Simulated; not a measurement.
Reactions of `[BH2][GeH2][Br]`.

Isolated molecules relaxed with PBE0-D4/def2-TZVP; ΔE leaves out vibrations. CCSD(T)/CBS is the MP2 limit (def2-TZVPP, def2-QZVPP) plus CCSD(T) − MP2 in def2-TZVPP, frozen cores. This one scheme is used for every species. DFT in def2-TZVPP. For Br, Ga, Ge outer-core shells are correlated without core-valence functions, which leaves a few kJ/mol of doubt a bond. Scalar relativity is left out up to krypton. Each species was taken in one conformer, which may not be the lowest.

```
                                                                         reaction  ωB97M-V (kcal/mol)  ωB97X-V (kcal/mol)  CCSD(T)/CBS(def2) (kcal/mol)
                     `[BH2][GeH2][Br]` + `OB(O)F` → `[BH2][GeH2][OH]` + `OB(F)Br`                29.0                28.3                          28.2
                    `[BH2][GeH2][Br]` + `C[SiH2]F` → `[F][GeH2][Br]` + `B[SiH2]C`                23.0                21.7                          24.3
                                    `[BH2][GeH2][Br]` + BH₃ → `BB` + `[GeH3][Br]`                -3.4                -3.3                          -1.4
                          `[BH2][GeH2][Br]` + `OB1CO1` → `BOB1CO1` + `[GeH3][Br]`               -30.7               -30.1                         -29.6
                              `[BH2][GeH2][Br]` + `N#CO` → `BOC#N` + `[GeH3][Br]`               -32.4               -32.0                         -31.6
`[BH2][GeH2][Br]` + `[F][Al]([SH])[SH]` → `[BH2][GeH2][F]` + `[SH][Al]([SH])[Br]`                11.6                11.1                          11.8
                 `[BH2][GeH2][Br]` + `C[NH][ZnH]` → `B[N](C)[ZnH]` + `[GeH3][Br]`               -41.9               -40.5                         -40.6
                      `[BH2][GeH2][Br]` + `CN(C)C` → `BN(C)C` + `[CH3][GeH2][Br]`               -54.7               -52.8                         -54.1
  `[BH2][GeH2][Br]` + `[CH3][GaH][CH2]F` → `[BH2][GaH][CH3]` + `F[CH2][GeH2][Br]`                 1.7                 1.7                           1.8
                `[BH2][GeH2][Br]` + `FC([SiH3])S` → `BSC(F)[SiH3]` + `[GeH3][Br]`               -25.1               -24.5                         -24.3
```

Largest T1 diagnostic: 0.016, for `B[N](C)[ZnH]`.

Wall-clock times of runs on species here (4 to 13 atoms): PBE0-D4/def2-TZVPP single point (27 runs), 0.45 to 6 s each; wB97M-V/def2-TZVPP single point (27 runs), 1.5 to 23 s each; PBE0-D4/def2-TZVP relaxation (27 runs), 2 s to 3.1 min each; PBE0-D4/def2-TZVP vibrational analysis (25 runs), 3.5 s to 5 min each. They ran on 2 to 4 threads of various AMD EPYC, Arm Neoverse and Intel Xeon processors (where recorded). Some hosts were shared, so the times are rough. The program was a development build.
